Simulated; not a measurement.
Reaction (formal exchange of groups at the Si–N bond): `BN(C(C)C)[SiH](C)C` + `CC(C)I` → `C[SiH](C)I` + `BN(C(C)C)C(C)C`

Program: an electronic-structure code. Geometries: PBE0-D4/def2-TZVP. ΔE: electronic, gas phase. CBS: MP2 limit from def2 TZ/QZ plus the TZ coupled-cluster correction, frozen cores. DFT in def2-TZVPP. HSE06 is defined as in plane-wave codes. def2 core potentials past Kr. For I outer-core shells are correlated without core-valence functions, which leaves a few kJ/mol of doubt a bond. Each species was taken in one conformer, which may not be the lowest.

`BN(C(C)C)[SiH](C)C`:

Z-matrix (Å, degrees):
```
C
C 1 1.519
N 1 1.477 2 111.3
C 1 1.519 2 112.1 3 125.4
H 1 1.098 2 107.3 3 -117.0
H 2 1.093 1 110.6 3 176.5
H 2 1.092 1 110.5 3 -63.6
H 2 1.092 1 110.8 3 56.3
Si 3 1.757 1 115.9 2 -117.1
B 3 1.395 1 121.8 2 63.0
H 4 1.092 1 110.8 2 178.3
H 4 1.092 1 110.5 2 -61.8
H 4 1.093 1 110.6 2 58.0
C 9 1.869 3 110.0 1 -60.9
C 9 1.869 3 110.0 1 60.5
H 9 1.484 3 107.0 1 179.8
H 10 1.198 3 119.1 1 180.0
H 10 1.200 3 120.7 1 -0.0
H 14 1.093 9 111.9 3 60.5
H 14 1.093 9 110.8 3 -60.3
H 14 1.093 9 110.4 3 -179.8
H 15 1.094 9 110.3 3 179.5
H 15 1.092 9 110.8 3 60.0
H 15 1.093 9 111.9 3 -60.8
```

`CC(C)I`:

Z-matrix (Å, degrees):
```
C
C 1 1.510
H 1 1.090 2 111.9
H 1 1.092 2 111.1 3 121.3
H 1 1.096 2 109.1 3 -119.8
C 2 1.510 1 113.5 3 179.7
I 2 2.172 1 109.5 3 -57.7
H 2 1.090 1 110.8 3 54.2
H 6 1.090 2 111.9 1 -179.7
H 6 1.092 2 111.1 1 59.0
H 6 1.096 2 109.1 1 -59.9
```

`C[SiH](C)I`:

Cartesian coordinates in Å:
```
C -0.162 -1.302 -0.909
Si -0.426 0.426 -0.269
C 0.804 0.897 1.048
I -2.688 0.565 0.691
H -0.232 -2.030 -0.098
H 0.831 -1.384 -1.363
H -0.908 -1.557 -1.664
H -0.401 1.408 -1.384
H 0.751 0.206 1.892
H 1.818 0.866 0.638
H 0.612 1.906 1.418
```

`BN(C(C)C)C(C)C`:

Cartesian coordinates in Å:
```
B 1.988 -0.554 -0.104
N 0.625 -0.317 -0.064
C -0.343 -1.389 -0.304
C -1.185 -1.136 -1.547
C -1.210 -1.664 0.917
C 0.064 1.013 0.219
C 0.434 1.487 1.615
C 0.466 2.025 -0.842
H 2.379 -1.662 -0.340
H 2.759 0.341 0.097
H 0.263 -2.280 -0.489
H -1.826 -0.257 -1.435
H -1.836 -1.991 -1.741
H -0.547 -0.984 -2.420
H -1.854 -0.814 1.161
H -1.860 -2.522 0.731
H -0.591 -1.885 1.788
H -1.024 0.914 0.183
H -0.040 2.448 1.832
H 1.516 1.612 1.703
H 0.113 0.767 2.370
H 0.170 1.686 -1.837
H 1.548 2.172 -0.841
H -0.009 2.990 -0.651
```

```csv
level,ΔE (kJ/mol)
HSE06,-37.1
MP2/def2-SVP,-45.3
MP2/def2-TZVPP,-27.1
MP2/def2-QZVPP,-27.4
```

(1) What does CCSD(T)/CBS give? (An estimate is asked.)

Largest T1 diagnostic among the species: 0.011.

Answers

(1) The program gave: -27.5 kJ/mol. The listed levels differ from it by -9.6, -17.8, 0.4, 0.1 kJ/mol.

Leaving LDA and LC-ωPBE aside and taking each functional with its dispersion term where it has one, the values, not all of them listed here, spread over 15.1 kJ/mol, from PBE0-D4 to BLYP-D4. LDA lies −8.7 kJ/mol from PBE without D4. From r2SCAN to r2SCAN0 (25 % exact exchange), in def2-TZVPP and without D4, ΔE moves by −3.3 kJ/mol. In def2-TZVPP, CCSD(T) changes the Hartree–Fock value by +3.5 kJ/mol (the triples alone add +1.0 kJ/mol) and MP2 changes it by +3.0 kJ/mol.

CCSD(T)/CBS has its own doubt, a few kJ/mol and more with outer-core shells, so smaller differences from it don't rank the levels.

Wall times of runs on species here (11 to 24 atoms): BLYP-D4/def2-TZVPP single point (4 runs), 1.6 to 4 s each on 4 threads, plus one NVIDIA H100 GPU for 2 of the runs; PBE0-D4/def2-TZVPP single point (4 runs), 2.2 to 4.1 s each on 4 threads, plus one NVIDIA H100 GPU for 2 of the runs; CCSD(T)/def2-SVP single point (4 runs), 4 to 7 s each on 4 threads, plus one NVIDIA H100 GPU for 2 of the runs; MP2/def2-QZVPP single point (4 runs), 7.5 to 24 s each on 4 threads, plus one NVIDIA H100 GPU for 2 of the runs; CCSD(T)/def2-TZVPP single point (4 runs), 33 s to 3.8 min each on 4 threads, plus one NVIDIA H100 GPU for 2 of the runs; PBE0-D4/def2-TZVP vibrational analysis (2 runs), 2 to 2.9 min each on 4 threads. They ran on AMD EPYC 7R13 or Arm Neoverse V2 (where recorded). Some hosts and some GPUs were shared, and the program was a development build.
